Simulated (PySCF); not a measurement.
Input for PySCF:
```python
from pyscf import gto, scf, dft, solvent

mol = gto.M(
    atom='''
Te    0.081285    0.022557    1.159704
I     0.980256   -1.789317   -0.605825
I    -1.060008    1.767186   -0.531998
''',
    basis='def2-svp',
    ecp={'I': 'def2-svp', 'Te': 'def2-svp'},
    charge=0,
    spin=0,
    verbose=3,
)

mf = dft.RKS(mol)
mf.xc = 'm062x'
mf.kernel()
```

Q: What does this run give for the nuclear repulsion energy, number of basis functions, dipole moment, Mulliken (on the basis functions themselves) charges in atom order?

A: 
```json
{
 "nuclear_repulsion_energy": "317.1726 Eh",
 "number_of_basis_functions": "78",
 "dipole_moment": "1.05 D",
 "Mulliken (on the basis functions themselves) charges in atom order": "Te1 0.17, I2 -0.08, I3 -0.08"
}
```
